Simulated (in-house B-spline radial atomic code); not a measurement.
Whole-atom quantities along the 45-electron series, configuration [Kr] 4d9. Breit and QED terms are first order and not part of the total energy; the density at the nucleus is averaged over the nuclear charge. Computed with an all-electron radial atomic-structure program (B-spline basis): Dirac-Hartree-Fock, average of the configuration, finite nuclei.

```json
{"ion": "Po39+", "Z": "84", "E/Z² (Eh)": "-3.0233", "Σ<r²> (bohr²)": "3.0899", "n(0)/Z³ (bohr⁻³)": "4.8649", "Lamb diamagnetic shielding (ppm)": "10845.3", "repulsion over attraction": "0.09374", "Breit energy (eV)": "709.4", "self-energy (eV)": "629.43", "vacuum polarisation (eV)": "-131.26", "Dirac less non-relativistic energy (Eh)": "-1555.01"}
{"ion": "At40+", "Z": "85", "E/Z² (Eh)": "-3.0379", "Σ<r²> (bohr²)": "2.983", "n(0)/Z³ (bohr⁻³)": "5.1015", "Lamb diamagnetic shielding (ppm)": "11043", "repulsion over attraction": "0.092512", "Breit energy (eV)": "739.4", "self-energy (eV)": "660.64", "vacuum polarisation (eV)": "-139.91", "Dirac less non-relativistic energy (Eh)": "-1643"}
{"ion": "Rn41+", "Z": "86", "E/Z² (Eh)": "-3.0524", "Σ<r²> (bohr²)": "2.8814", "n(0)/Z³ (bohr⁻³)": "5.2726", "Lamb diamagnetic shielding (ppm)": "11243.1", "repulsion over attraction": "0.091307", "Breit energy (eV)": "770.3", "self-energy (eV)": "693.2", "vacuum polarisation (eV)": "-148.93", "Dirac less non-relativistic energy (Eh)": "-1734.71"}
{"ion": "Fr42+", "Z": "87", "E/Z² (Eh)": "-3.0671", "Σ<r²> (bohr²)": "2.7847", "n(0)/Z³ (bohr⁻³)": "5.5212", "Lamb diamagnetic shielding (ppm)": "11446.8", "repulsion over attraction": "0.090112", "Breit energy (eV)": "802.23", "self-energy (eV)": "727.2", "vacuum polarisation (eV)": "-158.66", "Dirac less non-relativistic energy (Eh)": "-1831.07"}
{"ion": "Ra43+", "Z": "88", "E/Z² (Eh)": "-3.0818", "Σ<r²> (bohr²)": "2.6925", "n(0)/Z³ (bohr⁻³)": "5.7733", "Lamb diamagnetic shielding (ppm)": "11653.7", "repulsion over attraction": "0.088933", "Breit energy (eV)": "835.17", "self-energy (eV)": "762.72", "vacuum polarisation (eV)": "-168.99", "Dirac less non-relativistic energy (Eh)": "-1931.85"}
{"ion": "Ac44+", "Z": "89", "E/Z² (Eh)": "-3.0966", "Σ<r²> (bohr²)": "2.6046", "n(0)/Z³ (bohr⁻³)": "6.083", "Lamb diamagnetic shielding (ppm)": "11864.3", "repulsion over attraction": "0.087766", "Breit energy (eV)": "869.17", "self-energy (eV)": "799.83", "vacuum polarisation (eV)": "-180.08", "Dirac less non-relativistic energy (Eh)": "-2037.55"}
{"ion": "Th45+", "Z": "90", "E/Z² (Eh)": "-3.1113", "Σ<r²> (bohr²)": "2.5208", "n(0)/Z³ (bohr⁻³)": "6.3151", "Lamb diamagnetic shielding (ppm)": "12077.6", "repulsion over attraction": "0.086619", "Breit energy (eV)": "904.18", "self-energy (eV)": "838.57", "vacuum polarisation (eV)": "-191.64", "Dirac less non-relativistic energy (Eh)": "-2147.56"}
{"ion": "Pa46+", "Z": "91", "E/Z² (Eh)": "-3.1263", "Σ<r²> (bohr²)": "2.4407", "n(0)/Z³ (bohr⁻³)": "6.6842", "Lamb diamagnetic shielding (ppm)": "12295.8", "repulsion over attraction": "0.085478", "Breit energy (eV)": "940.37", "self-energy (eV)": "879.1", "vacuum polarisation (eV)": "-204.27", "Dirac less non-relativistic energy (Eh)": "-2263.37"}
{"ion": "U47+", "Z": "92", "E/Z² (Eh)": "-3.1411", "Σ<r²> (bohr²)": "2.3642", "n(0)/Z³ (bohr⁻³)": "6.9154", "Lamb diamagnetic shielding (ppm)": "12516.4", "repulsion over attraction": "0.08436", "Breit energy (eV)": "977.59", "self-energy (eV)": "921.42", "vacuum polarisation (eV)": "-217.27", "Dirac less non-relativistic energy (Eh)": "-2383.46"}
{"ion": "Np48+", "Z": "93", "E/Z² (Eh)": "-3.1563", "Σ<r²> (bohr²)": "2.2911", "n(0)/Z³ (bohr⁻³)": "7.3508", "Lamb diamagnetic shielding (ppm)": "12742.8", "repulsion over attraction": "0.083242", "Breit energy (eV)": "1016.11", "self-energy (eV)": "965.77", "vacuum polarisation (eV)": "-231.67", "Dirac less non-relativistic energy (Eh)": "-2510.26"}
{"ion": "Pu49+", "Z": "94", "E/Z² (Eh)": "-3.1713", "Σ<r²> (bohr²)": "2.221", "n(0)/Z³ (bohr⁻³)": "7.6135", "Lamb diamagnetic shielding (ppm)": "12971.6", "repulsion over attraction": "0.082148", "Breit energy (eV)": "1055.69", "self-energy (eV)": "1012.12", "vacuum polarisation (eV)": "-246.4", "Dirac less non-relativistic energy (Eh)": "-2641.5"}
{"ion": "Am50+", "Z": "95", "E/Z² (Eh)": "-3.1866", "Σ<r²> (bohr²)": "2.154", "n(0)/Z³ (bohr⁻³)": "8.0025", "Lamb diamagnetic shielding (ppm)": "13205.9", "repulsion over attraction": "0.081059", "Breit energy (eV)": "1096.59", "self-energy (eV)": "1060.64", "vacuum polarisation (eV)": "-262.44", "Dirac less non-relativistic energy (Eh)": "-2779.41"}
{"ion": "Cm51+", "Z": "96", "E/Z² (Eh)": "-3.202", "Σ<r²> (bohr²)": "2.0897", "n(0)/Z³ (bohr⁻³)": "8.5064", "Lamb diamagnetic shielding (ppm)": "13445.9", "repulsion over attraction": "0.079975", "Breit energy (eV)": "1138.84", "self-energy (eV)": "1111.39", "vacuum polarisation (eV)": "-279.85", "Dirac less non-relativistic energy (Eh)": "-2924.22"}
```

(1) With what power of Z does the column «Σ<r²> (bohr²)» change over this range?

## Answers

(1) A fit of the logarithm of its size against log Z from Z = 84 to 96 has slope -2.93. Unscreened non-relativistic hydrogenic orbitals would give -2.

Cost: 26 timed runs behind this took 0.04 to 1.1 s of wall time each (median 0.26 s), on one thread (processor not recorded).
